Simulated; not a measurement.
Values are calculated unless marked as measured or tabulated.
Question: Successive ionisation energies (eV) of one element, from differences of total energies of ions in their ground configurations, starting at charge 22: 608.55, 640.62, 673.06, 705.89, 739.08, 772.63, 806.53, 840.77, 990.09, 1026.1, 1062.3, 1098.7, 1135.3, 1171.9, 1273.3, 1310.1, 1777.0, 1850.1, 1924.2, 1999.3, 2075.4, 2152.6. Level of theory: non-relativistic Kohn-Sham, LDA (Slater exchange, Perdew-Wang correlation), spin-unpolarised, spherical densities, point nucleus; relativity is left out, which matters for an element this heavy (a radial shooting solver on a logarithmic mesh with Libxc functionals). Which element is it?

Answer: Californium (Z = 98). The first species listed is Cf22+ in [Xe] 4f14 5d8, the last Cf43+ in [Kr] 4d10 4f9.

Run times: 23 timed runs behind this took 0.08 to 0.12 s of wall time each (median 0.1 s), on one thread (processor not recorded).
